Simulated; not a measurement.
The numbers below are computed, except where a source is named.
Ionisation ladder of fermium, from Fm XXXV to Fm XLVI. Each ion is in the ground configuration listed by NIST, and IE = E(next ion) - E(this ion). Level of theory: scalar-relativistic Kohn-Sham, PBE, spin-unpolarised, spherical densities, finite nucleus; Fermi nuclear charge, rms radius 5.89 fm (estimated from 0.836 A^(1/3) + 0.57 fm) (a radial shooting solver on a logarithmic mesh with Libxc functionals).

Fm XXXV: configuration [Kr] 4d10 4f14 5s2 5p4; E (hartree) -34160.8289; IE, Delta-SCF (eV) 1219.2; <r> HOMO (bohr) 0.579; IE, NIST (eV) 1190; kind theory; error (eV) +29.2
Fm XXXVI: configuration [Kr] 4d10 4f14 5s2 5p3; E (hartree) -34116.0250; IE, Delta-SCF (eV) 1258.7; <r> HOMO (bohr) 0.576; IE, NIST (eV) 1230; kind theory; error (eV) +28.7
Fm XXXVII: configuration [Kr] 4d10 4f14 5s2 5p2; E (hartree) -34069.7700; IE, Delta-SCF (eV) 1298.4; <r> HOMO (bohr) 0.573; IE, NIST (eV) 1370; kind theory; error (eV) -71.6
Fm XXXVIII: configuration [Kr] 4d10 4f14 5s2 5p1; E (hartree) -34022.0559; IE, Delta-SCF (eV) 1338.3; <r> HOMO (bohr) 0.570; IE, NIST (eV) 1420; kind theory; error (eV) -81.7
Fm XXXIX: configuration [Kr] 4d10 4f14 5s2; E (hartree) -33972.8733; IE, Delta-SCF (eV) 1565.3; <r> HOMO (bohr) 0.521; IE, NIST (eV) 1550; kind theory; error (eV) +15.3
Fm XL: configuration [Kr] 4d10 4f14 5s1; E (hartree) -33915.3509; IE, Delta-SCF (eV) 1609.4; <r> HOMO (bohr) 0.518; IE, NIST (eV) 1600; kind theory; error (eV) +9.4
Fm XLI: configuration [Kr] 4d10 4f14; E (hartree) -33856.2070; IE, Delta-SCF (eV) 1918.2; <r> HOMO (bohr) 0.291; IE, NIST (eV) 1770; kind theory; error (eV) +148.2
Fm XLII: configuration [Kr] 4d10 4f13; E (hartree) -33785.7162; IE, Delta-SCF (eV) 1993.6; <r> HOMO (bohr) 0.288; IE, NIST (eV) 1850; kind theory; error (eV) +143.6
Fm XLIII: configuration [Kr] 4d10 4f12; E (hartree) -33712.4518; IE, Delta-SCF (eV) 2070.2; <r> HOMO (bohr) 0.286; IE, NIST (eV) 1940; kind theory; error (eV) +130.2
Fm XLIV: configuration [Kr] 4d10 4f11; E (hartree) -33636.3747; IE, Delta-SCF (eV) 2147.8; <r> HOMO (bohr) 0.283; IE, NIST (eV) 2030; kind theory; error (eV) +117.8
Fm XLV: configuration [Kr] 4d10 4f10; E (hartree) -33557.4462; IE, Delta-SCF (eV) 2226.4; <r> HOMO (bohr) 0.281; IE, NIST (eV) 2120; kind theory; error (eV) +106.4
Fm XLVI: configuration [Kr] 4d10 4f9; E (hartree) -33475.6281; IE, Delta-SCF (eV) 2306.1; <r> HOMO (bohr) 0.278; IE, NIST (eV) 2210; kind theory; error (eV) +96.1

Reference values: NIST Atomic Spectra Database (exp. = measured, semi-emp. = semi-empirical, theory = theoretical value adopted there). The ionisation energy per charge of the ion left behind rises most, in proportion, at Fm XLI ([Kr] 4d10 4f14), from 40.235 to 46.784 eV. Spin polarisation and multiplet splitting are left out, so open shells lie too high by an amount that depends on their filling. Spin-orbit splitting is averaged out at the scalar-relativistic level.

Beside tabulated values, note that spin-unpolarised runs miss the spin-polarisation part of the exchange energy of open shells, and scalar-relativistic runs lack spin-orbit coupling.

Run times: 13 timed runs behind this took 0.11 to 3.8 s of wall time each (median 0.12 s), on one thread (processor not recorded).
